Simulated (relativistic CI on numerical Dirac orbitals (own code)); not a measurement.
# Db: what numerical and physical settings do to a radial Dirac CI calculation

Reference input:

```
atom Db  Z=105  charge=0  electrons=105
nucleus A=268  rms_radius_fm=5.9599
hamiltonian dirac-coulomb  breit=on  qed=on  c_scale=1
orbitals kli  potential=per-configuration
slater_scale 1
correlation none
mixing on
grid step=0.0125 r_max=323.6
scf mixing=0.4 start=green max_iterations=150 tolerance=2e-08 node_fill=0.05
configurations
  [Rn] 5f14 6d3 7s2
end
```

Computed lowest total energy -39591.94674 Ha, first excitation 2786.1 cm⁻¹, 13 SCF steps. Runs with settings changed; * marks those that are bad on purpose:

| Changed | Outcome | Lowest level | ΔE (Ha) | First excitation (cm⁻¹) | SCF steps | Message |
| --- | --- | --- | --- | --- | --- | --- |
| QED terms off | converged | 6d3 4F_3/2 | -44.4 | 2776.9 | 13 |  |
| iteration limit 30 | converged | 6d3 4F_3/2 | 0 | 2786.1 | 13 |  |
| SCF mixing 0.1 | converged | 6d3 4F_3/2 | 4.98e-09 | 2786.1 | 30 |  |
| iteration limit 4 * | not converged |  |  |  | 4 | SCF of 1s2 2s2 2p6 3s2 3p6 3d10 4s2 4p6 4d10 4f14 5s2 5p6 5d10 5f14 6s2 6p6 6d3 7s2 did not converge |
| SCF mixing 1.8 * | converged | 6d3 4F_3/2 | 1.39e-08 | 2786.1 | 24 |  |

With so few configurations and no correlation, terms lie too far apart (by 10 to 50 % near neutrality), their order can be wrong, and levels of other configurations are missing.
